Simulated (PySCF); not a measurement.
# How methods differ on the excitation energy of At⁺

At⁺ [Xe] 4f14 5d10 6s2 6p4 (3P) → At⁺ [Xe] 4f14 5d10 6s2 6p3 6d1 (5D), as a difference of total energies. Calculation: PySCF 2.14, in aug-cc-pVQZ-PP with one added diffuse shell each of s, p, d, f, g type with ECP60MDF (8s8p6d4f3g, 117 functions); a scalar-relativistic core potential. Correlated levels: valence: 5s2 5p6 5d10 frozen. The calculations carry no spin-orbit coupling.

| method | excitation energy (cm⁻¹) |
| --- | --- |
| UHF | 73652 |
| LDA | 79433 |
| PBE | 76697 |
| PBE0 | 77495 |
| r2SCAN | 78052 |
| r2SCANh | 78248 |
| TPSSh | 77795 |
| M06-2X | 78592 |
| MP2 (valence) | 77453 |
| SCS-MP2 (valence) | 79076 |

Spin-orbit coupling is strong in these open shells (close to jj coupling). The scalar numbers leave it out and a first-order estimate fails, so it can dominate the gap to the real levels.

The promoted electron is Rydberg-like, and one or two diffuse shells describe it only roughly, which tends to raise the upper state.
